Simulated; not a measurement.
The numbers below are computed, except where a source is named.
Kinetic energies: the exact non-interacting value of the Kohn-Sham orbitals and orbital-free approximations, as 100 (|E| - |E exact|)/|E exact|, negative where the magnitude is too small. Species: K [Ar] 4s1; Tl+ [Hg]; Fr [Rn] 7s1; Be [He] 2s2. Level of theory: non-relativistic Kohn-Sham, LDA (Slater exchange, Perdew-Wang correlation), spin-polarised, spherical densities, point nucleus (a radial shooting solver on a logarithmic mesh with Libxc functionals). Every spin shell is full or empty, so the densities are truly spherical. Functionals are evaluated on that one density, not self-consistently.

functional             K      Tl+       Fr       Be
exact (hartree)  597.177  18950.5  22463.6  14.3088
Thomas-Fermi       -7.00    -4.60    -4.48   -10.26
von Weizsacker    -42.62   -64.77   -65.61    -6.60
TF + vW           +50.38   +30.63   +29.91   +83.14
TF + vW/9          -0.62    -0.68    -0.66    +0.12
TF + vW/5          +4.48    +2.45    +2.40    +8.42
LC94               +0.10    +0.02    +0.04    +0.09
APBEK              +0.22    +0.04    +0.06    +0.10
revAPBEK           +0.54    +0.18    +0.19    +0.92
Perdew 92          -0.61    -0.68    -0.65    +0.14
Thakkar            -0.17    -0.79    -0.79    +0.33
Pearson            -1.42    -0.84    -0.80    -4.20
PG1               +22.82   +12.33   +12.00   +46.76
Ernzerhof          -0.09    -0.48    -0.46    +2.21

Cost: 4 timed runs behind this took 0.17 to 0.55 s of wall time each, on one thread (processor not recorded).
